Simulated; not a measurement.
Results of a calculation; reference values are marked as such.
Fractional charge and spin in the 6s shell of astatine: the spin-up occupation runs from 0 to 1 and the spin-down occupation from 0 to 1; the fullest corner is At2+, [Xe] 4f14 5d10 6p(up 1.5, down 1.5) 6s(up 1, down 1). Level of theory: scalar-relativistic Kohn-Sham, PBEsol, spin-polarised, spherical densities, finite nucleus; Fermi nuclear charge, rms radius of each element as measured or else 0.836 A^(1/3) + 0.57 fm (a radial shooting solver on a logarithmic mesh with Libxc functionals). Energy (eV) minus the two flat planes that join the four corners (they meet along the diagonal where the two added fractions sum to one electron); zero is where a piecewise linear energy would lie.

\begin{tabular}{lrrrrr}
down \ up & 0 & 0.25 & 0.5 & 0.75 & 1 \\ \hline
0 & 0.000 & -1.052 & -1.399 & -1.047 & 0.000 \\
0.25 & -1.052 & -1.340 & -0.932 & 0.168 & -0.999 \\
0.5 & -1.399 & -0.932 & 0.224 & -0.890 & -1.328 \\
0.75 & -1.047 & 0.168 & -0.890 & -1.275 & -0.993 \\
1 & 0.000 & -0.999 & -1.328 & -0.993 & 0.000 \\
\end{tabular}

Corners above the fullest one (they belong to At3+ and the next ion): (up 1, down 0) 42.573 eV, (up 0, down 1) 42.573 eV, (up 0, down 0) 96.958 eV. With half an added electron in each spin the energy lies 0.224 eV from the planes, and with half an added electron in spin up alone -1.399 eV. The planes are only a guide here: the flat-plane condition holds for ground states with one frontier orbital, while this shell lies below other occupied shells, so the corners above the fullest one are inner-hole states and not the ground states of those ions.

Cost: 15 timed runs behind this took 0.37 to 0.4 s of wall time each (median 0.38 s), on one thread (processor not recorded).
